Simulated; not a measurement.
Rn LVII, 30 electrons, occupied as [Ar] 3d10 4s2 (the NIST ground configuration).

Method: scalar-relativistic Kohn-Sham, r2SCAN, spin-polarised, spherical densities, finite nucleus; meta-GGA in the generalised Kohn-Sham scheme; Fermi nuclear charge, rms radius 5.6915 fm; computed with a radial shooting solver on a logarithmic mesh with Libxc functionals.

Energy parts (eV):
| part | energy |
|---|---|
| total | -572333.38 |
| kinetic | 664901.14 |
| electron-nucleus | -1325191.07 |
| Hartree | 95957.54 |
| exchange-correlation | -8000.99 |

Orbitals (lengths in bohr, moments of r in powers of bohr; r(max) is where P^2 peaks):
orbital  occ.  eigenvalue (eV)    r(max)      <r^2>  <1/r>
1s          2        -101945.8  0.009125  0.0003153  109.3
2s          2        -21217.79   0.05335   0.004730  25.78
2p          6        -18489.43   0.04483   0.004095  22.23
3s          2        -7478.718    0.1492    0.02928  9.735
3p          6        -6695.732    0.1498    0.03031  8.728
3d         10        -5976.457    0.1217    0.02476  8.149
4s          2        -3684.553    0.3133     0.1120  4.802

The highest occupied level is 4s at -3684.6 eV. The electron density at the nucleus is 4.103e+06 e/bohr^3 (large components only). For comparison, the ionisation energy in NIST's Atomic Spectra Database is 3699 eV (theoretical). In exact Kohn-Sham theory the highest level is minus the ionisation energy, but local and semilocal functionals leave it too shallow, through self-interaction and a potential that decays too fast; potentials with the right tail come closer. Summed over all electrons, <r^2> = 0.7468 bohr^2, which gives a Langevin (diamagnetic) susceptibility term of -0.591 x 10^-6 cm^3/mol.

Beside tabulated values, note that scalar-relativistic runs lack spin-orbit coupling.

Cost: the calculation behind this took 0.11 s (wall time) on one thread (processor not recorded).
